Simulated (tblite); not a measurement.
2,2-dimethylpropanoyl fluoride, C5H9FO.
InChI=1S/C5H9FO/c1-5(2,3)4(6)7/h1-3H3

Level: GFN2-xTB in tblite, geometry and Hessian alike; calculated harmonic values, unscaled, isolated species. The method is semi-empirical: single wavenumbers can be off by several per cent or more.

Q: How many normal modes are there?

A: 16 atoms, non-linear: 3N − 6 = 42.

Q: What is the point group of the computed structure, and how do the modes divide by symmetry?

A: Cs. The vibrations span 24 a′ + 18 a″.

Q: How many distinct wavenumbers does the calculation give?

A: 42: Cs has no degenerate species.

Q: How many fundamentals are allowed in the infrared by symmetry?

A: 42 of 42: in Cs every mode is allowed. All fundamentals are allowed in the Raman spectrum.

Q: Which of the modes above 1550 cm⁻¹ are stretches that can be named?

A: C=O 1868; sp3 C–H 3035, 3039, 3040, 3042, 3046, 3047.7, 3048.4, 3050, 3054 cm⁻¹.

Q: What zero-point energy do the modes add up to?

A: ½Σν̃ = 28837 cm⁻¹ = 345.0 kJ/mol (42 modes); those above 1550 cm⁻¹ give 175.1 kJ/mol of it.

Q: How are the modes spread over the spectrum?

A: 3 under 200 cm⁻¹; 8 from 200 to 600 cm⁻¹; 7 from 600 to 1000 cm⁻¹; 14 from 1000 to 1550 cm⁻¹; 1 from 1550 to 2000 cm⁻¹; 9 above 2600 cm⁻¹.

Q: Give the mode at 1867.6 cm⁻¹ as a wavelength, a frequency, a period and a quantum of energy.

A: 5.354 μm, 55.99 THz, 17.9 fs, 231.6 meV or 22.34 kJ/mol.

Shape of the structure used: `[CH3:1][C:2]([CH3:3])([CH3:4])[C:5](=[O:6])[F:7]`: C1–C2–C5–O6 0°.
